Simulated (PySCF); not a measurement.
Al(Cl)2(Me)(OH2) (CH5AlCl2O), SMILES O.[CH3][Al]([Cl])[Cl] (of its parts, which are bonded in the computed structure), neutral, multiplicity 1. Atoms are numbered in the order given.

```xyz
10

Al     0.0806    -0.3701     0.0000
Cl     0.4314     0.7466    -1.7925
Cl     0.4314     0.7466     1.7925
C      0.3609    -2.2844     0.0000
H     -0.0775    -2.7610    -0.8925
H     -0.0775    -2.7610     0.8925
H      1.4386    -2.5198     0.0000
O     -1.8784     0.0080     0.0000
H     -2.0675     0.5558     0.7810
H     -2.0675     0.5558    -0.7810
```

Coordinates come from a ωB97X-D3(BJ)/def2-SVP optimisation. The structure was generated by enumeration; whether it is a known compound was not checked.

Method: PBE0/pcSseg-1 (PySCF).

GIAO shieldings, no solvent; atoms alike by connectivity are averaged. δ = σ(ref) − σ: ³⁵Cl against HCl (σ = 945.9 ppm); ¹³C against TMS (σ = 186.3 ppm); ¹H against TMS (σ = 31.56 ppm); ¹⁷O against H2O (σ = 334.2 ppm), references at their B3LYP-D3(BJ)/def2-TZVP geometries, non-relativistic (without spin–orbit terms, shifts of atoms bonded to Cl or Br come out too high).

```json
[
 {"nucleus": "³⁵Cl", "atoms": "Cl2, Cl3", "count": "2", "δ (ppm)": "2.8"},
 {"nucleus": "¹³C", "atoms": "C4", "count": "1", "δ (ppm)": "-9.2"},
 {"nucleus": "¹H", "atoms": "H9, H10", "count": "2", "δ (ppm)": "3.73"},
 {"nucleus": "¹H", "atoms": "H5, H6, H7", "count": "3", "δ (ppm)": "-0.06"},
 {"nucleus": "¹⁷O", "atoms": "O8", "count": "1", "δ (ppm)": "70.3"}
]
```
